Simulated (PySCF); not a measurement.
**Steps of a relaxation of [Ce(NC)2]+**

[Ce(NC)2]+ (singlet in the valence; each metal's 4f electrons, 1 of them, lie in its core potential, out of spins and levels). PySCF 2.14.0, RKS PBE0, Ce lcecp-1-SVP with ECP47, N def2-SVP, C def2-SVP; non-relativistic Hamiltonian with scalar-relativistic core potentials where named; density fitting; no spin-orbit coupling. Origin of the start: template. Columns: position (Å) and force (eV/Å). Energies are counted from the last step; some of the 15 steps are shown. Forces carry noise of the integration grid, about 0.01 to 0.03 eV/Å.

Run from Python with OMP_NUM_THREADS=2. Where DIIS fails, smearing, a level shift and second-order steps follow.
It took 39 s on 2 threads of Arm Neoverse V1 (shared host), from the converged density of the start.

```xyz
5
step 0  E = 0.688 eV
Ce    0.0000    0.0000   -0.3287     0.00    0.00    1.78
N     2.2134    0.0000    0.6619    -3.68    0.00   -1.52
C     3.2905    0.0000    1.1439     1.42    0.00    0.63
N    -2.2134    0.0000    0.6619     3.68    0.00   -1.52
C    -3.2905    0.0000    1.1439    -1.42    0.00    0.63
```

```xyz
5
step 5  E = 0.010 eV
Ce    0.0000    0.0000   -0.5468     0.00    0.00    0.19
N     1.8547    0.0000    0.6750    -0.24    0.00   -0.18
C     2.9089    0.0000    1.2398     0.08    0.00    0.09
N    -1.8547    0.0000    0.6750     0.24    0.00   -0.18
C    -2.9089    0.0000    1.2398    -0.08    0.00    0.09
```

```xyz
5
step 9  E = 0.003 eV
Ce    0.0000    0.0000   -0.6074     0.00    0.00   -0.01
N     1.8146    0.0000    0.6484     0.27    0.00    0.13
C     2.8245    0.0000    1.2966    -0.24    0.00   -0.13
N    -1.8146    0.0000    0.6484    -0.27    0.00    0.13
C    -2.8245    0.0000    1.2966     0.24    0.00   -0.13
```

Where does the relaxation end?

It converges at step 14 in C2v:
```xyz
5
step 14  E = 0
Ce    0.0000    0.0000   -0.6373
N     1.8160    0.0000    0.6194
C     2.7719    0.0000    1.3406
N    -1.8160    0.0000    0.6194
C    -2.7719    0.0000    1.3406
```

How did the contacts change?


```tsv
contact	start (Å)	end (Å)
Ce1–N2 (NC)	2.425	2.209
Ce1–N4 (NC)	2.425	2.209
```


An lcecp potential fixes the number of 4f electrons, so in runs with it no electron can move into or out of that shell.
